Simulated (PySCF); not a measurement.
Isomers of C4H12F2OSi2.

All values: PBE0/pcSseg-1 (PySCF) at GFN2-xTB geometries, gas phase, one conformer each.

(1) Rank by HOMO energy, highest first.
A. `[CH3:1][C@@H:2]([F:3])[C@H:4]([CH2:5][F:6])[SiH2:7][O:8][SiH3:9]` with C1–C2–C4–C5 66°, C2–C4–C5–F6 57°, C2–C4–Si7–O8 -172°
B. `[OH:1][CH2:2][CH2:3][C@H:4]([SiH3:5])[SiH2:6][CH:7]([F:8])[F:9]` with H–O1–C2–C3 170°, O1–C2–C3–C4 -64°, C2–C3–C4–Si5 173°, C3–C4–Si6–C7 168°, C4–Si6–C7–F8 169°
C. `[CH3:1][CH2:2][O:3][C@@H:4]([CH3:5])[SiH2:6][SiH:7]([F:8])[F:9]` with C1–C2–O3–C4 164°, C2–O3–C4–C5 74°, O3–C4–Si6–Si7 25°, C4–Si6–Si7–F8 168°
D. `[CH3:1][O:2][C:3]([F:4])([F:5])[SiH2:6][CH2:7][SiH2:8][CH3:9]` with C1–O2–C3–F4 57°, O2–C3–Si6–C7 -49°, C3–Si6–C7–Si8 -57°, Si6–C7–Si8–C9 -170°

(2) Rank by the lowest Hirshfeld charge on any atom, lowest value first.
A. `[CH3:1][SiH2:2][C@@:3]([CH3:4])([SiH3:5])[O:6][CH:7]([F:8])[F:9]` with C1–Si2–C3–C4 57°, Si2–C3–O6–C7 172°, C3–O6–C7–F8 148°
B. `[CH3:1][Si:2]([CH3:3])([CH2:4][CH:5]([F:6])[F:7])[O:8][SiH3:9]` with C1–Si2–C4–C5 -81°, Si2–C4–C5–F6 178°, C1–Si2–O8–Si9 -4°
C. `[OH:1][CH2:2][CH2:3][C@H:4]([SiH3:5])[SiH2:6][CH:7]([F:8])[F:9]` with H–O1–C2–C3 170°, O1–C2–C3–C4 -64°, C2–C3–C4–Si5 173°, C3–C4–Si6–C7 168°, C4–Si6–C7–F8 169°
D. `[CH3:1][C@@H:2]([O:3][SiH2:4][CH2:5][SiH3:6])[CH:7]([F:8])[F:9]` with C1–C2–O3–Si4 -161°, C2–O3–Si4–C5 168°, O3–Si4–C5–Si6 -175°, C1–C2–C7–F8 51°
E. `[CH3:1][CH2:2][O:3][C@@H:4]([CH3:5])[SiH2:6][SiH:7]([F:8])[F:9]` with C1–C2–O3–C4 164°, C2–O3–C4–C5 74°, O3–C4–Si6–Si7 25°, C4–Si6–Si7–F8 168°

(3) Rank by dipole moment, lowest first.
A. `[CH3:1][CH2:2][O:3][C@@H:4]([CH3:5])[SiH2:6][SiH:7]([F:8])[F:9]` with C1–C2–O3–C4 164°, C2–O3–C4–C5 74°, O3–C4–Si6–Si7 25°, C4–Si6–Si7–F8 168°
B. `[CH3:1][C@@H:2]([O:3][SiH2:4][CH2:5][SiH3:6])[CH:7]([F:8])[F:9]` with C1–C2–O3–Si4 -161°, C2–O3–Si4–C5 168°, O3–Si4–C5–Si6 -175°, C1–C2–C7–F8 51°
C. `[CH3:1][SiH2:2][C@@:3]([CH3:4])([SiH3:5])[O:6][CH:7]([F:8])[F:9]` with C1–Si2–C3–C4 57°, Si2–C3–O6–C7 172°, C3–O6–C7–F8 148°
D. `[OH:1][CH2:2][CH2:3][C@H:4]([SiH3:5])[SiH2:6][CH:7]([F:8])[F:9]` with H–O1–C2–C3 170°, O1–C2–C3–C4 -64°, C2–C3–C4–Si5 173°, C3–C4–Si6–C7 168°, C4–Si6–C7–F8 169°
E. `[CH3:1][O:2][C:3]([F:4])([F:5])[SiH2:6][CH2:7][SiH2:8][CH3:9]` with C1–O2–C3–F4 57°, O2–C3–Si6–C7 -49°, C3–Si6–C7–Si8 -57°, Si6–C7–Si8–C9 -170°
F. `[CH3:1][Si:2]([CH2:3][F:4])([CH2:5][F:6])[O:7][CH2:8][SiH3:9]` with C1–Si2–C3–F4 -64°, C1–Si2–C5–F6 -64°, C1–Si2–O7–C8 62°, Si2–O7–C8–Si9 155°

## Answers

(1) B (-7.48 eV), C (-7.88 eV), A (-8.28 eV), D (-8.53 eV).

(2) B (-0.300 e), D (-0.249 e), E (-0.222 e), A (-0.208 e), C (-0.193 e).

(3) F (1.35 D), B (1.69 D), E (2.15 D), C (2.92 D), A (3.97 D), D (5.35 D).

All values together:

```tsv
SMILES	μ (D)	HOMO (eV)	LUMO (eV)	lowest IAO charge (e)	highest IAO charge (e)	lowest Hirshfeld charge (e)	highest Hirshfeld charge (e)
C[Si](C)(CC(F)F)O[SiH3]	2.50	-8.27	0.17	-0.886 (O)	+1.289 (Si)	-0.300 (O)	+0.467 (Si)
C[C@@H](O[SiH2]C[SiH3])C(F)F	1.69	-8.27	0.41	-0.841 (C)	+1.002 (Si)	-0.249 (C)	+0.385 (Si)
C[C@@H](F)[C@@H](CF)[SiH2]O[SiH3]	1.95	-8.35	0.01	-0.891 (O)	+1.010 (Si)	-0.300 (O)	+0.403 (Si)
COC(F)(F)[SiH2]C[SiH2]C	2.15	-8.53	0.65	-0.828 (C)	+0.774 (Si)	-0.247 (C)	+0.343 (Si)
CCO[C@@H](C)[SiH2][SiH](F)F	3.97	-7.88	-0.37	-0.545 (F)	+1.218 (Si)	-0.222 (F)	+0.407 (Si)
OCC[C@H]([SiH3])[SiH2]C(F)F	5.35	-7.48	0.51	-0.649 (C)	+0.743 (Si)	-0.193 (C)	+0.302 (Si)
C[SiH2][C@@](C)([SiH3])OC(F)F	2.92	-7.95	0.34	-0.711 (C)	+0.772 (Si)	-0.208 (C)	+0.338 (Si)
C[Si](CF)(CF)OC[SiH3]	1.35	-7.84	0.46	-0.747 (C)	+1.267 (Si)	-0.224 (O)	+0.445 (Si)
C[C@@H](F)[C@H](CF)[SiH2]O[SiH3]	1.78	-8.28	-0.02	-0.892 (O)	+1.009 (Si)	-0.302 (O)	+0.405 (Si)
```

Conformers: `[CH3:1][Si:2]([CH3:3])([CH2:4][CH:5]([F:6])[F:7])[O:8][SiH3:9]` with C1–Si2–C4–C5 -81°, Si2–C4–C5–F6 178°, C1–Si2–O8–Si9 -4°; `[CH3:1][C@@H:2]([O:3][SiH2:4][CH2:5][SiH3:6])[CH:7]([F:8])[F:9]` with C1–C2–O3–Si4 -161°, C2–O3–Si4–C5 168°, O3–Si4–C5–Si6 -175°, C1–C2–C7–F8 51°; `[CH3:1][C@@H:2]([F:3])[C@@H:4]([CH2:5][F:6])[SiH2:7][O:8][SiH3:9]` with C1–C2–C4–C5 161°, C2–C4–C5–F6 -65°, C2–C4–Si7–O8 -178°, C4–Si7–O8–Si9 -163°; `[CH3:1][O:2][C:3]([F:4])([F:5])[SiH2:6][CH2:7][SiH2:8][CH3:9]` with C1–O2–C3–F4 57°, O2–C3–Si6–C7 -49°, C3–Si6–C7–Si8 -57°, Si6–C7–Si8–C9 -170°; `[CH3:1][CH2:2][O:3][C@@H:4]([CH3:5])[SiH2:6][SiH:7]([F:8])[F:9]` with C1–C2–O3–C4 164°, C2–O3–C4–C5 74°, O3–C4–Si6–Si7 25°, C4–Si6–Si7–F8 168°; `[OH:1][CH2:2][CH2:3][C@H:4]([SiH3:5])[SiH2:6][CH:7]([F:8])[F:9]` with H–O1–C2–C3 170°, O1–C2–C3–C4 -64°, C2–C3–C4–Si5 173°, C3–C4–Si6–C7 168°, C4–Si6–C7–F8 169°; `[CH3:1][SiH2:2][C@@:3]([CH3:4])([SiH3:5])[O:6][CH:7]([F:8])[F:9]` with C1–Si2–C3–C4 57°, Si2–C3–O6–C7 172°, C3–O6–C7–F8 148°; `[CH3:1][Si:2]([CH2:3][F:4])([CH2:5][F:6])[O:7][CH2:8][SiH3:9]` with C1–Si2–C3–F4 -64°, C1–Si2–C5–F6 -64°, C1–Si2–O7–C8 62°, Si2–O7–C8–Si9 155°; `[CH3:1][C@@H:2]([F:3])[C@H:4]([CH2:5][F:6])[SiH2:7][O:8][SiH3:9]` with C1–C2–C4–C5 66°, C2–C4–C5–F6 57°, C2–C4–Si7–O8 -172°.

Cost: 9 timed runs behind this (PBE0/pcSseg-1 NMR shielding; inputs of 21 atoms) needed 52 to 84 s of wall time each (median 62 s), on one thread of Arm Neoverse N1 or Arm Neoverse V2. The hosts were shared with other jobs, which can slow a run.
